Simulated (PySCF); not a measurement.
These compounds are isomers of formula C$_{10}$H$_{18}$.

A. SMILES C[C@@H]1CC[C@@H]2CCC[C@H]2C1
B. trans-decalin (SMILES C1CC[C@H]2[C@H](C1)CCCC2)
C. `InChI=1S/C10H18/c1-10(2,3)8-7-9-5-4-6-9/h7-9H,4-6H2,1-3H3/b8-7-`

Spectrum 1. ¹³C{¹H} NMR (computed): δ 44.0 (CH), 36.2 (CH2), 29.0 (CH2).

Spectrum 2. ¹³C{¹H} NMR (computed): δ 48.1 (CH), 40.5 (CH), 39.6 (CH2), 34.1 (CH2), 34.0 (CH2), 33.7 (CH2), 30.2 (CH), 28.3 (CH2), 22.9 (CH2), 20.0 (CH3).

Spectrum 3. ¹³C{¹H} NMR (computed): δ 147.1 (CH), 145.1 (CH), 37.1 (CH), 33.0 (CH3), 32.7 (C), 31.7 (CH2), 20.4 (CH2).

- σ from GIAO-PBE0/pcSseg-1
- PBE0-D3(BJ)/def2-SVP structure
- run in PySCF 2.14
- non-relativistic, isolated molecule, equivalent nuclei averaged, one computed conformer

Shifts are taken against calculated references (same method and geometry level): ¹³C (184.41 ppm) against TMS. Shifts are as computed. Against solution values, carbons near 30 ppm lie about +2 ppm off and those near 130 ppm about +5 ppm. Of 1211 compounds with measured shifts, 218 miss one by over three times the rms of a fit or turn the order of signals round; such compounds aren't used in these exercises.

**Question.** Which spectrum belongs to which compound?

**Answer.** 1–B, 2–A, 3–C.

- Spectrum 1 (B): 3 ¹³C signals; δC 44.0 is an sp3 CH in a ring; δC 36.2 is an sp3 CH2 in a ring.
- Spectrum 2 (A): 10 ¹³C signals; δC 48.1 is an sp3 CH in a ring; δC 40.5 is an sp3 CH in a ring.
- Spectrum 3 (C): 7 ¹³C signals; δC 147.1 is an alkene CH; δC 145.1 is an alkene CH.

Run times: 3 timed runs behind this (PBE0/pcSseg-1 NMR shielding; inputs of 28 atoms) took 68 s to 1.8 min of wall time each, on one thread of Arm Neoverse V1 (where recorded). Some hosts were shared with other jobs, which can slow a run.
